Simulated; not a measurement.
A short molecular-dynamics run on C$_{5}$H$_{9}$BO$_{4}$ (`CC1=CC(C)=[O+][B-](O)(O)O1`).

```yaml
crystal:
  periodic: [false, false, false]
  atoms:
    - {symbol: C, position_ang: [1.695074, -2.040807, -0.706987]}
    - {symbol: C, position_ang: [0.821447, -0.931311, -0.240526]}
    - {symbol: C, position_ang: [-0.229941, -0.442363, -1.005624]}
    - {symbol: C, position_ang: [-1.097842, 0.471873, -0.421956]}
    - {symbol: C, position_ang: [-2.350342, 0.916579, -1.089221]}
    - {symbol: O, position_ang: [-0.885704, 0.960397, 0.737575]}
    - {symbol: B, position_ang: [0.495631, 0.864612, 1.427236]}
    - {symbol: O, position_ang: [0.347912, 0.842911, 2.820760]}
    - {symbol: O, position_ang: [1.302249, 1.904485, 0.939422]}
    - {symbol: O, position_ang: [1.079577, -0.476284, 0.923247]}
    - {symbol: H, position_ang: [1.359718, -2.455235, -1.655892]}
    - {symbol: H, position_ang: [1.723235, -2.825561, 0.051875]}
    - {symbol: H, position_ang: [2.714998, -1.662326, -0.815272]}
    - {symbol: H, position_ang: [-0.432310, -0.845927, -1.985607]}
    - {symbol: H, position_ang: [-2.281662, 1.990020, -1.284635]}
    - {symbol: H, position_ang: [-2.526182, 0.388399, -2.024492]}
    - {symbol: H, position_ang: [-3.195320, 0.767155, -0.413787]}
    - {symbol: H, position_ang: [-0.206055, 0.128630, 3.135059]}
    - {symbol: H, position_ang: [1.623515, 2.440553, 1.665326]}
basis:
  gaussian: {orbitals: "6-31G*"}
hamiltonian: {xc: {name: BLYP}}
md: {timestep: 1 fs, n_steps: 20, ensemble: nvt_langevin, temperature: 700, initial_velocities: maxwell_boltzmann, friction: 0.01, seed: 63}
```

```sh
$ dft run in.yaml --threads 5 --pin off --events-out ev --progress --plain --max-ram 66560MiB --backend cpu
```

```json
{"step": "0", "time (fs)": "0.0", "potential energy (eV)": "-14195.4291", "kinetic (eV)": "1.6287", "T (K)": "663", "conserved (eV)": "–"}
{"step": "1", "time (fs)": "1.0", "potential energy (eV)": "-14195.1555", "kinetic (eV)": "1.4000", "T (K)": "570", "conserved (eV)": "–"}
{"step": "2", "time (fs)": "2.0", "potential energy (eV)": "-14194.8141", "kinetic (eV)": "1.1301", "T (K)": "460", "conserved (eV)": "–"}
{"step": "3", "time (fs)": "3.0", "potential energy (eV)": "-14194.8781", "kinetic (eV)": "1.1353", "T (K)": "462", "conserved (eV)": "–"}
{"step": "4", "time (fs)": "4.0", "potential energy (eV)": "-14195.0461", "kinetic (eV)": "1.3868", "T (K)": "565", "conserved (eV)": "–"}
{"step": "5", "time (fs)": "5.0", "potential energy (eV)": "-14194.9334", "kinetic (eV)": "1.3673", "T (K)": "557", "conserved (eV)": "–"}
{"step": "6", "time (fs)": "6.0", "potential energy (eV)": "-14194.6456", "kinetic (eV)": "1.0881", "T (K)": "443", "conserved (eV)": "–"}
{"step": "7", "time (fs)": "7.0", "potential energy (eV)": "-14194.3994", "kinetic (eV)": "0.8375", "T (K)": "341", "conserved (eV)": "–"}
{"step": "8", "time (fs)": "8.0", "potential energy (eV)": "-14194.3728", "kinetic (eV)": "0.8100", "T (K)": "330", "conserved (eV)": "–"}
{"step": "9", "time (fs)": "9.0", "potential energy (eV)": "-14194.5696", "kinetic (eV)": "1.0197", "T (K)": "415", "conserved (eV)": "–"}
{"step": "10", "time (fs)": "10.0", "potential energy (eV)": "-14194.7565", "kinetic (eV)": "1.1611", "T (K)": "473", "conserved (eV)": "–"}
{"step": "11", "time (fs)": "11.0", "potential energy (eV)": "-14194.7950", "kinetic (eV)": "1.1174", "T (K)": "455", "conserved (eV)": "–"}
{"step": "12", "time (fs)": "12.0", "potential energy (eV)": "-14194.6541", "kinetic (eV)": "1.0545", "T (K)": "429", "conserved (eV)": "–"}
{"step": "13", "time (fs)": "13.0", "potential energy (eV)": "-14194.4815", "kinetic (eV)": "0.9878", "T (K)": "402", "conserved (eV)": "–"}
{"step": "14", "time (fs)": "14.0", "potential energy (eV)": "-14194.5930", "kinetic (eV)": "1.1240", "T (K)": "458", "conserved (eV)": "–"}
{"step": "15", "time (fs)": "15.0", "potential energy (eV)": "-14194.8401", "kinetic (eV)": "1.3605", "T (K)": "554", "conserved (eV)": "–"}
{"step": "16", "time (fs)": "16.0", "potential energy (eV)": "-14194.8749", "kinetic (eV)": "1.3754", "T (K)": "560", "conserved (eV)": "–"}
{"step": "17", "time (fs)": "17.0", "potential energy (eV)": "-14194.7307", "kinetic (eV)": "1.3040", "T (K)": "531", "conserved (eV)": "–"}
{"step": "18", "time (fs)": "18.0", "potential energy (eV)": "-14194.6066", "kinetic (eV)": "1.2235", "T (K)": "498", "conserved (eV)": "–"}
{"step": "19", "time (fs)": "19.0", "potential energy (eV)": "-14194.5561", "kinetic (eV)": "1.2024", "T (K)": "490", "conserved (eV)": "–"}
{"step": "20", "time (fs)": "20.0", "potential energy (eV)": "-14194.6239", "kinetic (eV)": "1.2318", "T (K)": "502", "conserved (eV)": "–"}
```

Velocities are drawn at the set temperature; a run this short doesn't reach equilibrium.

Frames (Å, forces in eV/Å):

```xyz
19
time=0.0 fs
C     1.695   -2.041   -0.707    0.202   -0.209   -0.084
C     0.821   -0.931   -0.241   -0.106   -0.457   -0.902
C    -0.230   -0.442   -1.006   -0.047   -0.124   -0.450
C    -1.098    0.472   -0.422   -0.291   -0.321   -0.918
C    -2.350    0.917   -1.089   -0.247    0.120   -0.126
O    -0.886    0.960    0.738   -0.151    0.708    1.261
B     0.496    0.865    1.427   -0.009    0.023    0.274
O     0.348    0.843    2.821    0.508    0.742    0.388
O     1.302    1.904    0.939    0.079   -0.021   -0.978
O     1.080   -0.476    0.923    0.561    0.189    1.330
H     1.360   -2.455   -1.656   -0.071   -0.180   -0.321
H     1.723   -2.826    0.052    0.053   -0.309    0.215
H     2.715   -1.662   -0.815    0.374    0.046   -0.067
H    -0.432   -0.846   -1.986   -0.070   -0.138   -0.328
H    -2.282    1.990   -1.285   -0.059    0.362   -0.107
H    -2.526    0.388   -2.024   -0.110   -0.151   -0.325
H    -3.195    0.767   -0.414   -0.335   -0.027    0.178
H    -0.206    0.129    3.135   -0.539   -0.705    0.235
H     1.624    2.441    1.665    0.261    0.453    0.725
19
time=2.0 fs
C     1.691   -2.053   -0.719   -0.236    0.871    0.797
C     0.832   -0.951   -0.240   -0.454    0.404   -0.561
C    -0.214   -0.441   -0.996    0.361   -0.388   -0.128
C    -1.076    0.453   -0.411   -1.749    1.059   -1.208
C    -2.364    0.914   -1.117    1.975    2.873    4.277
O    -0.878    0.969    0.741   -0.218    0.466    0.893
B     0.501    0.860    1.416   -0.267    0.247    0.578
O     0.324    0.853    2.824   -1.024   -1.435    0.875
O     1.313    1.916    0.945   -0.794   -1.485   -2.544
O     1.070   -0.465    0.920    0.956   -0.419    1.209
H     1.346   -2.406   -1.643   -0.398   -0.741   -1.709
H     1.649   -2.820    0.014    0.241   -1.253    0.922
H     2.685   -1.668   -0.782    1.269    0.126   -0.159
H    -0.400   -0.823   -1.964   -0.312   -0.443   -1.137
H    -2.314    2.003   -1.330    0.197   -0.227   -0.088
H    -2.518    0.397   -1.938   -1.045   -2.719   -4.464
H    -3.164    0.822   -0.406   -0.874   -0.267    0.495
H    -0.302    0.093    3.123    1.244    1.490   -0.665
H     1.588    2.370    1.695    1.127    1.841    2.615
19
time=4.0 fs
C     1.686   -2.058   -0.729   -0.072   -0.298    0.683
C     0.840   -0.967   -0.245   -0.645    1.219    0.222
C    -0.199   -0.442   -0.987    0.245   -1.200   -1.706
C    -1.058    0.437   -0.406   -2.728    2.200   -1.094
C    -2.377    0.925   -1.133    1.549    0.345    1.579
O    -0.871    0.978    0.748   -0.377    0.148    0.260
B     0.499    0.859    1.407   -0.258    0.544    0.965
O     0.299    0.858    2.833   -1.103   -1.653    0.381
O     1.327    1.923    0.945    0.051   -0.036    0.545
O     1.060   -0.455    0.920    1.235   -1.022    0.865
H     1.321   -2.376   -1.692    0.121   -0.384   -0.709
H     1.580   -2.869    0.004    0.463   -0.354   -0.017
H     2.698   -1.665   -0.757    0.700   -0.312   -0.117
H    -0.377   -0.829   -1.989   -0.207    0.024   -0.057
H    -2.341    2.004   -1.390    0.383   -0.255   -0.076
H    -2.543    0.328   -2.002   -0.513   -0.541   -0.862
H    -3.164    0.867   -0.380   -0.502   -0.337   -0.001
H    -0.367    0.106    3.095    1.484    1.667   -0.598
H     1.580    2.356    1.790    0.176    0.244   -0.263
19
time=6.0 fs
C     1.677   -2.064   -0.738    0.512   -1.407    0.040
C     0.844   -0.984   -0.249   -0.672    2.011    1.083
C    -0.185   -0.445   -0.983   -0.167   -1.584   -2.980
C    -1.047    0.429   -0.407   -3.123    2.851   -0.676
C    -2.388    0.937   -1.147    0.578   -2.083   -0.171
O    -0.865    0.986    0.760   -0.712   -0.207   -0.718
B     0.494    0.863    1.402    0.059    0.929    1.374
O     0.270    0.861    2.846    0.575    0.003   -0.857
O     1.345    1.931    0.949    0.272    0.552    2.563
O     1.052   -0.446    0.925    1.371   -1.649    0.287
H     1.309   -2.358   -1.761    0.645    0.020    0.712
H     1.519   -2.927   -0.007    0.711    0.537   -0.810
H     2.731   -1.673   -0.738   -0.400   -0.795   -0.066
H    -0.361   -0.839   -2.024   -0.080    0.446    1.010
H    -2.357    2.000   -1.440    0.472   -0.091   -0.153
H    -2.583    0.236   -2.105    0.069    1.541    2.061
H    -3.196    0.904   -0.362    0.303   -0.378   -0.788
H    -0.380    0.162    3.033   -0.143   -0.116    0.231
H     1.579    2.353    1.871   -0.270   -0.579   -2.141
19
time=8.0 fs
C     1.668   -2.073   -0.746    1.033   -1.451   -0.480
C     0.841   -0.995   -0.246   -0.470    2.186    1.285
C    -0.176   -0.453   -0.989   -0.829   -0.952   -2.871
C    -1.045    0.433   -0.412   -2.846    2.717   -0.245
C    -2.397    0.945   -1.162    0.294   -2.715   -0.241
O    -0.860    0.992    0.776   -1.068   -0.509   -1.775
B     0.490    0.869    1.401    0.351    1.138    1.517
O     0.245    0.867    2.858    2.416    1.650   -1.615
O     1.361    1.943    0.957   -0.288   -0.260    1.791
O     1.045   -0.444    0.931    1.390   -1.867    0.048
H     1.334   -2.341   -1.809    0.617    0.148    1.247
H     1.491   -2.957   -0.052    0.692    0.497   -0.722
H     2.747   -1.704   -0.727   -0.859   -0.850   -0.003
H    -0.345   -0.831   -2.042   -0.068    0.444    1.175
H    -2.351    1.992   -1.478    0.464    0.109   -0.248
H    -2.616    0.196   -2.134    0.308    1.986    2.485
H    -3.238    0.935   -0.390    0.714   -0.397   -0.900
H    -0.403    0.212    2.974   -1.939   -1.871    0.753
H     1.566    2.329    1.866    0.086   -0.004   -1.201
19
time=10.0 fs
C     1.660   -2.086   -0.756    1.369   -0.157   -0.495
C     0.838   -0.996   -0.239   -0.267    1.831    0.795
C    -0.169   -0.462   -1.004   -1.364    0.306   -1.289
C    -1.049    0.446   -0.419   -2.162    1.995   -0.095
C    -2.403    0.942   -1.178    0.903   -1.735    0.386
O    -0.858    0.998    0.787   -1.252   -0.670   -2.552
B     0.488    0.875    1.407    0.492    1.238    1.437
O     0.225    0.877    2.865    0.616   -0.301   -1.352
O     1.376    1.957    0.969   -1.252   -1.891   -1.047
O     1.041   -0.446    0.935    1.348   -1.736    0.097
H     1.389   -2.318   -1.811    0.144    0.012    0.494
H     1.496   -2.954   -0.129    0.264   -0.750    0.277
H     2.739   -1.769   -0.708   -0.516   -0.466    0.030
H    -0.339   -0.813   -2.032   -0.139    0.050    0.318
H    -2.321    1.982   -1.515    0.368    0.113   -0.207
H    -2.634    0.236   -2.066    0.268    1.065    1.222
H    -3.252    0.954   -0.452    0.387   -0.300   -0.255
H    -0.485    0.207    2.938   -0.043    0.057    0.458
H     1.569    2.307    1.818    0.835    1.341    1.779
19
time=12.0 fs
C     1.660   -2.099   -0.766    0.825    0.745    0.641
C     0.837   -0.990   -0.227   -0.142    1.132   -0.232
C    -0.162   -0.468   -1.027   -1.717    1.632    0.845
C    -1.061    0.465   -0.428   -1.162    0.917   -0.168
C    -2.407    0.935   -1.193    2.693    1.653    3.169
O    -0.861    1.001    0.792   -1.329   -0.639   -2.948
B     0.488    0.883    1.419    0.498    1.244    1.203
O     0.209    0.887    2.868   -0.906   -1.666   -1.072
O     1.390    1.961    0.976   -1.170   -1.633   -0.122
O     1.038   -0.448    0.940    1.282   -1.453    0.353
H     1.443   -2.290   -1.794   -0.385   -0.206   -1.008
H     1.504   -2.975   -0.194   -0.181   -1.491    0.829
H     2.717   -1.858   -0.687    0.591    0.136    0.131
H    -0.347   -0.787   -2.025   -0.179   -0.454   -0.804
H    -2.283    1.972   -1.556    0.148   -0.106    0.000
H    -2.645    0.313   -1.961   -0.530   -2.124   -2.700
H    -3.241    0.951   -0.509   -0.444    0.002    0.718
H    -0.567    0.205    2.923    1.547    1.440    0.305
H     1.603    2.330    1.833    0.561    0.871    0.862
19
time=14.0 fs
C     1.662   -2.118   -0.772   -0.046    0.175    1.320
C     0.837   -0.979   -0.216   -0.031    0.226   -1.260
C    -0.157   -0.474   -1.050   -2.039    2.484    1.915
C    -1.072    0.489   -0.438   -0.234   -0.223   -0.287
C    -2.404    0.931   -1.197    3.018    2.474    3.286
O    -0.866    1.003    0.790   -1.217   -0.470   -2.957
B     0.495    0.896    1.440    0.288    1.078    0.780
O     0.193    0.893    2.868   -0.645   -1.287   -0.847
O     1.400    1.959    0.980   -0.325   -0.292    2.530
O     1.034   -0.452    0.947    1.203   -1.093    0.617
H     1.483   -2.266   -1.813   -0.470   -0.170   -1.028
H     1.489   -3.040   -0.228   -0.305   -0.613    0.289
H     2.710   -1.941   -0.661    1.225    0.442    0.263
H    -0.374   -0.785   -2.040   -0.040   -0.575   -0.894
H    -2.255    1.958   -1.591   -0.010   -0.163    0.082
H    -2.673    0.319   -1.940   -0.618   -2.777   -3.394
H    -3.244    0.957   -0.540   -0.724    0.213    1.141
H    -0.607    0.258    2.920    1.323    1.112    0.289
H     1.666    2.377    1.886   -0.353   -0.540   -1.846
19
time=16.0 fs
C     1.662   -2.138   -0.773    0.415   -0.548    0.562
C     0.837   -0.965   -0.210   -0.040   -0.546   -1.909
C    -0.158   -0.472   -1.070   -2.223    2.357    1.280
C    -1.083    0.511   -0.448    0.471   -1.022   -0.391
C    -2.394    0.938   -1.192    0.413   -0.810   -0.098
O    -0.872    1.007    0.779   -0.956   -0.274   -2.608
B     0.503    0.909    1.466    0.085    0.843    0.136
O     0.175    0.894    2.866    1.813    0.654   -0.693
O     1.407    1.956    0.990   -0.049    0.019    2.757
O     1.032   -0.459    0.958    1.032   -0.732    0.645
H     1.501   -2.256   -1.872   -0.138    0.063    0.629
H     1.451   -3.122   -0.260   -0.152    0.680   -0.306
H     2.750   -2.001   -0.623   -0.097    0.265    0.101
H    -0.404   -0.811   -2.091    0.362   -0.094    0.543
H    -2.246    1.934   -1.626    0.018    0.233   -0.033
H    -2.705    0.242   -2.033    0.690    0.443    0.697
H    -3.270    0.988   -0.528    0.184    0.114    0.348
H    -0.604    0.354    2.920   -1.172   -0.770    0.436
H     1.719    2.408    1.878   -0.654   -0.876   -2.098
19
time=18.0 fs
C     1.666   -2.158   -0.770    0.707   -0.639   -0.344
C     0.840   -0.953   -0.210   -0.274   -0.887   -2.065
C    -0.167   -0.462   -1.087   -1.796    1.803    0.976
C    -1.093    0.526   -0.463    1.048   -1.447   -0.390
C    -2.381    0.943   -1.189   -1.229   -1.713   -1.184
O    -0.881    1.012    0.761   -0.636   -0.122   -2.168
B     0.509    0.927    1.494   -0.151    0.439   -0.781
O     0.162    0.893    2.859    2.514    1.158   -0.097
O     1.413    1.954    1.004   -0.813   -1.101    0.502
O     1.032   -0.471    0.971    0.835   -0.454    0.360
H     1.503   -2.258   -1.924    0.221    0.238    1.860
H     1.409   -3.178   -0.308   -0.003    1.246   -0.334
H     2.788   -2.040   -0.578   -1.147    0.098   -0.171
H    -0.409   -0.854   -2.128    0.506    0.395    1.454
H    -2.243    1.921   -1.662    0.065    0.312   -0.042
H    -2.714    0.182   -2.112    1.025    1.653    2.312
H    -3.278    1.028   -0.498    0.929   -0.098   -0.435
H    -0.642    0.424    2.938   -1.899   -1.122    0.369
H     1.752    2.411    1.793    0.097    0.243    0.180
19
time=20.0 fs
C     1.673   -2.181   -0.764    0.666    0.340   -0.542
C     0.841   -0.943   -0.218   -0.383   -0.977   -1.520
C    -0.181   -0.446   -1.099   -0.777    1.259    1.585
C    -1.101    0.532   -0.477    1.357   -1.466   -0.427
C    -2.368    0.940   -1.188   -1.489   -0.937   -1.967
O    -0.893    1.019    0.736   -0.227    0.033   -1.502
B     0.515    0.943    1.519   -0.326    0.034   -1.715
O     0.157    0.894    2.849   -0.276   -0.152    1.224
O     1.417    1.950    1.021   -1.813   -2.400   -1.795
O     1.035   -0.484    0.983    0.592   -0.302   -0.279
H     1.517   -2.259   -1.915    0.366    0.273    1.660
H     1.363   -3.189   -0.367   -0.003    0.813    0.118
H     2.801   -2.066   -0.532   -1.507   -0.054   -0.321
H    -0.386   -0.883   -2.112    0.236    0.469    1.018
H    -2.247    1.924   -1.708    0.101   -0.272    0.344
H    -2.687    0.172   -2.109    0.832    1.638    2.387
H    -3.245    1.060   -0.486    0.717   -0.204   -0.452
H    -0.726    0.454    2.971    0.805    0.324   -0.171
H     1.793    2.425    1.717    1.129    1.580    2.355
```

It took 56 s on 5 threads of an AMD EPYC 7R13 on a shared host, with 0.31 GiB of host memory at the peak.
